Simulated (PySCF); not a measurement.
# Finite-field polarisability of As²⁺ (arsenic, charge +2)

[Ar] 3d10 4s2 4p1, 2P determinant. All numbers are calculated (PySCF 2.14, the spin-free X2C one-electron Hamiltonian (Gaussian nucleus), in aug-cc-pVDZ-DK). Frozen: [Ar] 3d10. Energy changes in a uniform field (μhartree):

| axis | F (au) | HF | MP2 | CCSD | CCSD(T) |
| --- | --- | --- | --- | --- | --- |
| x | 0.0043 | -100.239 | -97.237 | -95.435 | -95.402 |
| x | 0.0086 | -400.972 | -388.969 | -381.758 | -381.625 |
| y | 0.0043 | -99.286 | -97.047 | -95.254 | -95.220 |
| y | 0.0086 | -397.243 | -388.295 | -381.123 | -380.989 |

By symmetry the remaining axis equals x.

Derive α along x at CCSD(T) from the two fields.

With ΔE = −αF²/2 − γF⁴/24, α = −(16 ΔE(F) − ΔE(2F))/(6F²) = 10.32 bohr³.

And the mean polarisability at each level?

The components xx, yy, zz at CCSD(T) are 10.32, 10.30, 10.32, the third axis being equal by symmetry to one of the two computed. Means: HF 10.81, MP2 10.51, CCSD 10.32, CCSD(T) 10.31 bohr³.

A double-zeta set is small for polarisabilities.
